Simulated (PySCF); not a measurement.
Geometry:
```
atom   x (Å)   y (Å)   z (Å)
 Al1  -0.202   0.294   0.688
  C2  -0.751   0.994   2.423
  C3   0.961   1.206  -0.590
  S4  -1.018  -1.691   0.176
 Si5  -0.151  -2.033  -1.755
  H6  -1.716   1.523   2.330
  H7  -0.024   1.716   2.828
  H8  -0.896   0.193   3.166
  H9   0.546   1.203  -1.612
 H10   1.945   0.709  -0.650
 H11   1.140   2.254  -0.300
 H12  -0.570  -3.397  -2.186
 H13   1.342  -1.974  -1.711
 H14  -0.628  -1.039  -2.764
```

[PySCF: PBE0-D3(BJ)/def2-SVP geometry; σ from GIAO-B3LYP/pcSseg-1 (pcSseg-2 on Al); one computed conformer; relativity neglected; no solvent; equivalent nuclei averaged]

Chemical shifts δ = σref − σ; 13C and 1H and 29Si against TMS; [Al(H2O)6]3+ for 27Al; 33S vs CS2, all at this level.

```csv
atoms,nucleus,count,δ (ppm)
Si5,29Si,1,?
S4,33S,1,-237
Al1,27Al,1,305.2
H6/H7/H8/H9/H10/H11,1H,6,?
C2/C3,13C,2,-7.6
H12/H13/H14,1H,3,4.55
```

Fill in the missing shifts.

## Answers


- H6/H7/H8/H9/H10/H11: -0.08 ppm, hydrogen on a carbon bonded to Al
- Si5: -55.6 ppm, silicon bonded to S, 3 H

Shifts are as computed, not scaled to solution data. Of 1309 compounds with measured shifts, 239 miss one by over three times the rms of a fit or turn the order of signals round; such compounds aren't used in these exercises.

Cost: the B3LYP/pcSseg-1 Al:pcSseg-2 NMR shielding run behind this (14 atoms in its input) took 43 s (wall time) on one thread of Intel Xeon at 2.5 GHz, with a peak memory of 1 GiB. The host was shared with other jobs.
